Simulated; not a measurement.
Species: Ag3+. Configuration: [Ar] 3d10 4s2 4p4 4d8 4f2 (not the ground configuration). Method: Dirac Kohn-Sham, OLYP, spin-unpolarised, spherical densities, point nucleus; open shells fill j = l - 1/2 first; computed with a radial shooting solver on a logarithmic mesh with Libxc functionals.

Normalised radial functions P(r) = r R(r) (large component), r in bohr:

r           4p1/2    4d5/2    5s1/2
0.005321   0.0204   0.0002   0.0762
0.007154   0.0323   0.0004   0.0911
0.009541   0.0506   0.0008   0.1045
0.01283    0.0794   0.0019   0.1135
0.01711    0.1209   0.0043   0.1125
0.023      0.1810   0.0094   0.0944
0.03068    0.2563   0.0199   0.0537
0.04125    0.3422   0.0412  -0.0144
0.05502    0.4099   0.0797  -0.0973
0.07397    0.4160   0.1476  -0.1703
0.09865    0.3024   0.2478  -0.1831
0.1326     0.0275   0.3784  -0.0921
0.1769    -0.3389   0.4946   0.0877
0.2378    -0.6228   0.5249   0.2576
0.3198    -0.5500   0.3706   0.2434
0.4265    -0.0378   0.0076  -0.0131
0.5734     0.6936  -0.4909  -0.3459
0.7648     1.1493  -0.8924  -0.4109
1.028      1.0734  -1.0118  -0.0485
1.371      0.6510  -0.8195   0.4859
1.844      0.2469  -0.4755   0.7942
2.459      0.0578  -0.1976   0.6928
3.306      0.0068  -0.0518   0.3695
4.41       0.0004  -0.0079   0.1161
5.929      0.0000  -0.0005   0.0178
7.908      0.0000  0.0000   0.0012
10.63      0.0000  0.0000   0.0000

4p1/2: eigenvalue -117.78 eV, 2 radial nodes at r = 0.136, 0.433 bohr, <r> = 0.944 bohr, 90 % of the charge inside 1.38 bohr. 4d5/2: eigenvalue -58.262 eV, 1 radial node at r = 0.429 bohr, <r> = 1.16 bohr, 90 % of the charge inside 1.76 bohr. 5s1/2 (empty): eigenvalue -37.813 eV, 4 radial nodes at r = 0.0390, 0.155, 0.422, 1.06 bohr, <r> = 2.16 bohr, 90 % of the charge inside 3.10 bohr.

Run time: the calculation behind this took 0.15 s on one thread of Intel Xeon Platinum 8559C. The host was shared with other jobs, which can slow a run.
